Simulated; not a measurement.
All-electron atom: neutral oganesson in [Rn] 5f14 6d8 7s2 7p6 6f2 (a chosen configuration; the ground configuration is not known). All-electron calculation, scalar-relativistic Kohn-Sham, r2SCAN, spin-polarised, spherical densities, finite nucleus; open shells are filled with parallel spins first (spin-orbit coupling, left out, can overturn this in heavy ions); meta-GGA in the generalised Kohn-Sham scheme; Fermi nuclear charge, rms radius 6.14 fm (estimated from 0.836 A^(1/3) + 0.57 fm). Program: a radial shooting solver on a logarithmic mesh with Libxc functionals.

Local quantities along the radius. ELF = 1/(1 + alpha^2) is the electron localisation function; alpha = (tau - tau_W)/tau_unif compares the Pauli kinetic energy density with that of the uniform gas (summed over spins); s = |grad rho|/(2 (3 pi^2)^(1/3) rho^(4/3)) is the reduced gradient. tau is taken from the large components.

| r (bohr) | ELF | alpha | s |
|---|---|---|---|
| 0.001053 | 1.000 | 0.01820 | 0.9506 |
| 0.001509 | 0.999 | 0.02769 | 0.8540 |
| 0.002163 | 0.998 | 0.04594 | 0.7973 |
| 0.0031 | 0.993 | 0.08545 | 0.7795 |
| 0.004444 | 0.968 | 0.1833 | 0.7973 |
| 0.00637 | 0.832 | 0.4499 | 0.8254 |
| 0.00913 | 0.472 | 1.058 | 0.7538 |
| 0.01309 | 0.340 | 1.393 | 0.4643 |
| 0.01876 | 0.591 | 0.8312 | 0.2888 |
| 0.02688 | 0.760 | 0.5615 | 0.3720 |
| 0.03853 | 0.556 | 0.8941 | 0.4856 |
| 0.05523 | 0.363 | 1.323 | 0.2700 |
| 0.07917 | 0.671 | 0.6996 | 0.2396 |
| 0.1135 | 0.497 | 1.006 | 0.4117 |
| 0.1626 | 0.465 | 1.073 | 0.1642 |
| 0.2331 | 0.679 | 0.6880 | 0.3726 |
| 0.3341 | 0.295 | 1.546 | 0.3649 |
| 0.4789 | 0.645 | 0.7423 | 0.2682 |
| 0.6865 | 0.468 | 1.067 | 0.4599 |
| 0.9918 | 0.525 | 0.9512 | 0.4852 |
| 1.422 | 0.407 | 1.208 | 0.5946 |
| 2.038 | 0.568 | 0.8717 | 0.6157 |
| 2.921 | 0.555 | 0.8952 | 1.140 |
| 4.186 | 0.048 | 4.449 | 2.281 |
| 6 | 0.011 | 9.466 | 1.247 |
| 8.6 | 0.018 | 7.311 | 0.8274 |
| 12.33 | 0.022 | 6.612 | 1.161 |
| 17.67 | 0.012 | 9.157 | 2.498 |
| 25.32 | 0.001 | 30.87 | 8.211 |

On this mesh the ELF has minima near r = 0.013, 0.055, 0.14, 0.33, 0.83, 1.4 bohr, which separate the shells, and maxima near 0.027 (0.76), 0.079 (0.67), 0.23 (0.68), 0.48 (0.64), 0.99 (0.53), 2.4 (0.64).

Cost: the calculation behind this took 1.1 s on one thread (processor not recorded).
